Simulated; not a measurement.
Ac II, 88 electrons, occupied as [Rn] 7s2.

Method: Dirac Kohn-Sham, PBE, spin-unpolarised, spherical densities, finite nucleus; Fermi nuclear charge, rms radius 5.6697 fm; computed with a radial shooting solver on a logarithmic mesh with Libxc functionals.

Energy parts (Ry):
total: -51546.5500
kinetic: 62003.7723
electron-nucleus: -131977.4950
Hartree: 19327.4577
exchange-correlation: -900.2850

Orbitals (lengths in bohr, moments of r in powers of bohr):
| orbital | occ. | eigenvalue (Ry) | <r^2> | <r> | <1/r> | <r^4> |
|---|---|---|---|---|---|---|
| 1s1/2 | 2 | -7847.012 | 0.0002874 | 0.01434 | 115.6 | 2.337e-07 |
| 2s1/2 | 2 | -1447.638 | 0.004257 | 0.05946 | 29.03 | 0.00003224 |
| 2p1/2 | 2 | -1395.539 | 0.002951 | 0.04833 | 29.00 | 0.00001859 |
| 2p3/2 | 4 | -1156.708 | 0.004120 | 0.05815 | 21.93 | 0.00003335 |
| 3s1/2 | 2 | -361.3176 | 0.02752 | 0.1547 | 10.60 | 0.001150 |
| 3p1/2 | 2 | -337.4024 | 0.02479 | 0.1455 | 10.51 | 0.0009800 |
| 3p3/2 | 4 | -282.8704 | 0.03097 | 0.1632 | 8.649 | 0.001502 |
| 3d3/2 | 4 | -244.1114 | 0.02335 | 0.1410 | 8.552 | 0.0009602 |
| 3d5/2 | 6 | -232.8589 | 0.02500 | 0.1463 | 8.163 | 0.001087 |
| 4s1/2 | 2 | -90.14273 | 0.1288 | 0.3376 | 4.534 | 0.02383 |
| 4p1/2 | 2 | -79.43237 | 0.1290 | 0.3365 | 4.426 | 0.02448 |
| 4p3/2 | 4 | -65.46433 | 0.1575 | 0.3724 | 3.785 | 0.03630 |
| 4d3/2 | 4 | -48.15804 | 0.1587 | 0.3710 | 3.600 | 0.03908 |
| 4d5/2 | 6 | -45.56794 | 0.1680 | 0.3819 | 3.464 | 0.04368 |
| 4f5/2 | 6 | -22.89195 | 0.1665 | 0.3761 | 3.180 | 0.05057 |
| 4f7/2 | 8 | -22.23962 | 0.1714 | 0.3817 | 3.129 | 0.05346 |
| 5s1/2 | 2 | -19.72388 | 0.5719 | 0.7152 | 1.980 | 0.4606 |
| 5p1/2 | 2 | -15.68682 | 0.6285 | 0.7480 | 1.868 | 0.5672 |
| 5p3/2 | 4 | -12.55493 | 0.7698 | 0.8280 | 1.633 | 0.8522 |
| 5d3/2 | 4 | -6.65152 | 1.015 | 0.9449 | 1.402 | 1.577 |
| 5d5/2 | 6 | -6.19797 | 1.080 | 0.9744 | 1.353 | 1.788 |
| 6s1/2 | 2 | -3.47984 | 2.857 | 1.600 | 0.8265 | 11.71 |
| 6p1/2 | 2 | -2.35510 | 3.630 | 1.798 | 0.7277 | 19.51 |
| 6p3/2 | 4 | -1.85360 | 4.613 | 2.026 | 0.6348 | 31.74 |
| 7s1/2 | 2 | -0.68006 | 17.34 | 3.943 | 0.3194 | 434.0 |

The highest occupied level is 7s1/2 at -9.253 eV. The density falls to 0.001 e/bohr^3 at r = 5.15 bohr. For comparison, the ionisation energy in NIST's Atomic Spectra Database is 11.75 eV (semi-empirical). In exact Kohn-Sham theory the highest level is minus the ionisation energy, but local and semilocal functionals leave it too shallow, through self-interaction and a potential that decays too fast; potentials with the right tail come closer. The electron density at the nucleus is 4.846e+06 e/bohr^3.

Timing: the calculation behind this took 0.21 s on one thread of Intel Xeon Platinum 8488C. The host was shared with other jobs, which can slow a run.
